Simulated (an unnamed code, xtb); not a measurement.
One start relaxed at several levels (xtb for GFN2-xTB, else the unnamed code in def2-TZVP with def2 ECPs; the unnamed code runs restricted): [SnBr3]+ (intended: SMILES [Br][Sn+]([Br])[Br]), every atom displaced at random, sigma 0.10 A.

```xyz
4

Sn    -0.2298     0.1006     0.0289
Br     1.5581    -1.7920     0.7735
Br    -2.3509    -0.4168    -0.2558
Br     1.0226     2.1082    -0.5466
```
Charge +1, spin multiplicity 1.

Bonds are judged by distance (1.2 times the sum of covalent radii, 1.32 for bridging hydrogen, 1.5 where pieces are held stiffly; atoms across a flat four-ring of two O, N, S or halogen bridges, and doubly bridged s-block atoms, are not joined).

```csv
level,first stationary point,lowering from it (kcal/mol),final structure,point group,Br–Sn bonds (Å),lowest mode (cm⁻¹),"rough cost (core-s, shared machine)"
GFN2-xTB,minimum,0.0,same bonds,D3h,2.531,42,-
PBE,minimum,0.0,same bonds,D3h,2.410,65,100
PBE0,minimum,0.0,same bonds,D3h,2.381,69,400
```
